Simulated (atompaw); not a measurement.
# What the settings do to the PAW (atompaw) potential of Ir (Z = 77)

Base potential:

```json
{
 "Element": "Ir",
 "Generator": "atompaw 4.2.0.5",
 "Type": "PAW",
 "Functional": "LDA (PW92)",
 "Relativity": "scalar-relativistic",
 "Frozen core": "[Xe]",
 "Valence charge": "23",
 "Reference configuration": "4f14 5d7 6s2 6p0",
 "Partial waves": "6s (bound): rc 2.00 bohr; 6s channel at 1.15 Ry: rc 2.00 bohr; 6p (bound, empty): rc 2.65 bohr; 6p channel at 0.8 Ry: rc 2.65 bohr; 5d (bound): rc 1.70 bohr; 5d channel at -0.2 Ry: rc 1.70 bohr; 4f (bound): rc 1.10 bohr; 4f channel at -0.85 Ry: rc 1.10 bohr",
 "Local potential": "troulliermartins scheme with l = 4 at 0 Ry, radius 1.85 bohr",
 "Core correction": "smooth core density matched at 2.30 bohr",
 "Augmentation charge": "sinc compensation charge, radius 2.45 bohr; PAW radius 2.65 bohr; waves and projectors: custom rrkj gramschmidtortho"
}
```

Cutoffs, loose and tight: the cutoffs (Ry, on a coarse ladder) from which the occupation-weighted sum of valence levels, in a spherical-Bessel basis at the reference potential, stays within 10 and 1 mRy of its value at 400 Ry. They see the waves, projectors and local potential, not the compensation charge or the core. A dash means not determined.

A true bound ghost makes a file unfit for plane-wave use even where its test errors are small: the radial tests pick states by their node count and pass the ghost by.

| change | outcome | cutoff, loose | cutoff, tight | bound ghosts |
| --- | --- | --- | --- | --- |
| base | generated | 160 Ry | 260 Ry | s, p |
| all radii scaled by about 0.75 (s 1.50, p 2.00, d 1.28, f 0.82 bohr); local potential troulliermartins scheme with l = 4 at 0 Ry, radius 1.40 bohr; augmentation sinc compensation charge, radius 1.84 bohr; PAW radius 2.00 bohr; waves and projectors: custom rrkj gramschmidtortho; core correction smooth core density matched at 1.72 bohr | failed: atompaw: The overlap operator has at least one negative eigenvalue! | – | – | – |
| all radii scaled by about 0.85 (s 1.70, p 2.24, d 1.44, f 0.94 bohr); local potential troulliermartins scheme with l = 4 at 0 Ry, radius 1.56 bohr; augmentation sinc compensation charge, radius 2.08 bohr; PAW radius 2.24 bohr; waves and projectors: custom rrkj gramschmidtortho; core correction smooth core density matched at 1.94 bohr | failed: atompaw: The overlap operator has at least one negative eigenvalue! | – | – | – |
| all radii scaled by about 0.94 (s 1.90, p 2.50, d 1.60, f 1.04 bohr); local potential troulliermartins scheme with l = 4 at 0 Ry, radius 1.74 bohr; augmentation sinc compensation charge, radius 2.32 bohr; PAW radius 2.50 bohr; waves and projectors: custom rrkj gramschmidtortho; core correction smooth core density matched at 2.18 bohr | failed: atompaw: The overlap operator has at least one negative eigenvalue! | – | – | – |
| all radii scaled by about 1.09 (s 2.18, p 2.90, d 1.86, f 1.20 bohr); local potential troulliermartins scheme with l = 4 at 0 Ry, radius 2.02 bohr; augmentation sinc compensation charge, radius 2.68 bohr; PAW radius 2.90 bohr; waves and projectors: custom rrkj gramschmidtortho; core correction smooth core density matched at 2.52 bohr | generated | 140 Ry | 230 Ry | s, p |
| all radii scaled by about 1.18 (s 2.36, p 3.14, d 2.00, f 1.30 bohr); local potential troulliermartins scheme with l = 4 at 0 Ry, radius 2.18 bohr; augmentation sinc compensation charge, radius 2.90 bohr; PAW radius 3.14 bohr; waves and projectors: custom rrkj gramschmidtortho; core correction smooth core density matched at 2.72 bohr | generated | 110 Ry | 180 Ry | s |
| all radii scaled by about 1.30 (s 2.60, p 3.44, d 2.22, f 1.44 bohr); local potential troulliermartins scheme with l = 4 at 0 Ry, radius 2.40 bohr; augmentation sinc compensation charge, radius 3.18 bohr; PAW radius 3.44 bohr; waves and projectors: custom rrkj gramschmidtortho; core correction smooth core density matched at 3.00 bohr | generated | 80 Ry | 140 Ry | none |

Reading the sweep of the scale of all radii (base = 1) (base included, trends over the rows without a ghost): Bound ghosts are found at 1, 1.09, 1.18. The generation fails at 0.75, 0.85, 0.94.

Cost: 7 timed runs behind this (3 unconverged or failed) lasted 12 to 14 s of wall time each (median 13 s), on one thread (processor not recorded).
